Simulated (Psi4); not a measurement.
Cl2La (SMILES [Cl][La][Cl]), doublet, geometry from GFN2-xTB (such geometries of metal compounds can be far from the true shape) (the multiplicity is a formal guess) (core potentials on La).

Here is a job for Psi4.
```
memory 2 GB

molecule mol {
0 2
  La    0.364856   -0.024101    0.430976
  Cl    0.882485    0.353027   -1.969961
  Cl   -2.105827   -0.272216    0.524924
}

set basis def2-tzvp
set reference uks

energy('r2scan')
print_variables()
```

Problem. What does this run give for the number of basis functions, nuclear repulsion energy, dipole moment, total energy, <S^2>?

Solution. 
- number of basis functions = 114
- nuclear repulsion energy = 118.4345 Eh
- dipole moment = 5.49 D
- total energy = -952.1023 Eh
- <S^2> = 0.752

These values belong to the state on which the SCF converged, which isn't shown to be the lowest.
